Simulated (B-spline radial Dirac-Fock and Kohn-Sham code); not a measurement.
Electron momentum distribution of Ds¹⁰⁰⁺: Compton profiles

System: darmstadtium as Ds¹⁰⁰⁺, [He] 2s2 2p6 (predicted ground configuration).

Model: the impulse approximation on Dirac-Fock densities. Program: a radial finite-basis atomic code. pz is in atomic units of momentum; subshell profiles are per electron, for a selection of subshells; open shells are spread over both j values by their weights.

```
 pz   J total   J 2s1/2   J 2p1/2   J 2p3/2
 15    0.1017    0.0136   0.00891    0.0116
 20   0.09113    0.0104   0.00860    0.0108
 30   0.06704   0.00501   0.00742   0.00820
 40   0.04572   0.00204   0.00581   0.00538
 60   0.02091  0.000508   0.00297   0.00185
100  0.006537  0.000407  0.000692  0.000211
```

Problem. What is the peak value J(0), and which subshell contributes most to it?

Solution. J(0) = 0.1163. The 2p3/2 subshell gives the largest part, 41 %.

Mean momentum ⟨p⟩ by subshell (a.u.): 1s1/2 167, 2s1/2 59.8, 2p1/2 76.0, 2p3/2 52.2.

Values without a named source are computed, but for edge energies of neutral atoms, which are taken from tables.
